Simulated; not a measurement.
The numbers below are computed, except where a source is named.
Exchange energies: the exact (Fock) value of the Kohn-Sham orbitals and density-functional approximations, in hartree. Species: Cm3+ [Rn] 5f7; Sc3+ [Ar]; Mc [Rn] 5f14 6d10 7s2 7p3; Rb+ [Kr]; Ra+ [Rn] 7s1. Code: a radial shooting solver on a logarithmic mesh with Libxc functionals. Model: non-relativistic Kohn-Sham, r2SCAN, spin-polarised, spherical densities, point nucleus; meta-GGA in the generalised Kohn-Sham scheme. Every spin shell is full or empty, so the densities are truly spherical. Functionals are evaluated on that one density, not self-consistently.

functional	Cm3+	Sc3+	Mc	Rb+	Ra+
exact	-462.004	-37.3294	-620.501	-97.7577	-401.251
LDA	-445.72	-34.572	-600.23	-92.378	-386.41
PBE	-460.38	-37.109	-618.22	-97.324	-399.70
RPBE	-460.85	-37.286	-618.75	-97.568	-400.13
PW91	-462.10	-37.268	-620.42	-97.747	-401.22
PW86	-459.85	-37.445	-617.14	-97.746	-399.38
AM05	-446.50	-34.890	-601.09	-92.805	-387.12
SOGGA	-454.17	-36.080	-610.58	-95.269	-394.07
B86b	-461.85	-37.330	-620.04	-97.786	-401.02
EV93	-459.37	-37.618	-616.56	-97.687	-398.88
TPSS	-459.76	-37.369	-617.14	-97.620	-399.26
revTPSS	-457.83	-37.104	-614.86	-96.941	-397.47
r2SCAN	-460.95	-37.329	-618.71	-97.733	-400.31
MS2	-458.83	-37.316	-616.03	-97.315	-398.39
Tao-Mo	-458.11	-37.218	-615.19	-97.078	-397.73
MVS	-462.19	-37.266	-620.48	-97.810	-401.38

Timing: 5 timed runs behind this needed 0.08 to 0.23 s of wall time each (median 0.2 s), on one thread (processor not recorded).
